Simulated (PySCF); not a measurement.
Radial density of Bh⁶⁶⁺ (bohrium, charge +66)

UHF, [Kr] 4d5, high-spin 6S determinant. All numbers are calculated (PySCF 2.14, scalar relativity by spin-free X2C-1e, in an uncontracted even-tempered set (17 s from 11 bohr⁻², ratio 2.5; 14 p from 14 bohr⁻², ratio 2.5; 8 d from 14 bohr⁻², ratio 2.5; 4 f from 63 bohr⁻², ratio 2.7; 3 g from 95 bohr⁻², ratio 2.7)).

```csv
r (bohr),4πr²ρ (e/bohr),4πr²(ρα − ρβ)
0.00965,151.8,0.0128
0.0162,147.9,0.1577
0.0273,211.9,1.3180
0.0459,187.7,6.5593
0.0772,185.9,11.1807
0.130,143.7,-0.1214
0.218,82.28,24.3976
0.367,20.12,8.0289
0.618,0.1493,0.0808
```

Densities and radii are taken from the X2C orbitals without a picture-change correction, which distorts them close to the nucleus.

Spin-orbit coupling, which splits the p, d and f shells strongly at this Z, is absent. Spin-orbit coupling is strong in this species (close to jj coupling), so the high-spin LS determinant is a model state, not a physical level.

Q: Where is the radial spin density 4πr²(ρα − ρβ) most negative, and why is it negative at all?

A: Around r = 0.130 bohr, down to -0.1214 e/bohr: exchange with the open shell polarises the paired shells in an unrestricted calculation.
